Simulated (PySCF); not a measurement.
A structure optimised at GFN2-xTB (Å):
```
C 
C   1  1.5121
S   2  1.8680  1  110.92
O   3  1.4654  2  104.95  1   -32.68
C   3  1.8781  2   97.44  1    76.10
C   5  1.5161  3  107.76  2    84.14
C   5  1.5165  3  106.86  2  -154.40
H   1  1.0881  2  111.69  3   -80.73
H   1  1.0905  2  108.55  3    38.90
H   1  1.0874  2  111.02  3   158.25
H   2  1.0897  1  110.83  3  -115.40
H   2  1.0866  1  113.56  3   121.36
H   5  1.0906  3  107.65  2   -36.23
H   6  1.0878  5  111.58  3   -62.51
H   6  1.0881  5  110.01  3    57.75
H   6  1.0886  5  110.39  3   177.25
H   7  1.0884  5  110.92  3   171.57
H   7  1.0883  5  109.51  3    51.49
H   7  1.0884  5  110.43  3   -67.76
```
Z-matrix in Å and degrees, rows numbered from 1.

Neutral, closed shell.

(1) Which heavy atoms are bonded, and with what formal order?

(2) Write the SMILES.

(3) What is the point group of this geometry?

(4) Describe the place of each heavy atom.

(5) What is the arrangement about C1?

(6) What is the arrangement about S3?

Results:

(1) C1–C2 (single); C2–S3 (single); S3–O4 (double); S3–C5 (single); C5–C6 (single); C5–C7 (single). Hydrogens: H8, H9, H10 on C1; H11, H12 on C2; H13 on C5; H14, H15, H16 on C6; H17, H18, H19 on C7. The orders are those of one drawing; other resonance forms can be drawn.

(2) `CC[S@@](=O)C(C)C`, C5H12OS, 2-ethylsulfinylpropane.

(3) C1 (no symmetry element, even within 0.4 Å).

(4) C1: methyl carbon; C2: sp3 carbon bound to sulfur; S3: sulfinyl sulfur; O4: sulfinyl oxygen; C5: sp3 carbon bound to sulfur; C6: methyl carbon; C7: methyl carbon.

(5) It has 4 neighbours (C2, H8, H9, H10) and is tetrahedral (angles from 108.3° to 111.7°).

(6) It has 3 neighbours (C2, O4, C5) and is pyramidal (angles 106.0°, 105.0° and 97.4°, sum 308.3°, 0.73 Å off the plane of its three neighbours).

The numbers are calculated, not measured.

Time and hardware: the PBE0/pcSseg-1 NMR shielding run behind this (19 atoms in its input) took 14 s of wall time on one thread of AMD EPYC 9R45, with a peak memory of 0.84 GiB. The host was shared with other jobs, which can slow a run.
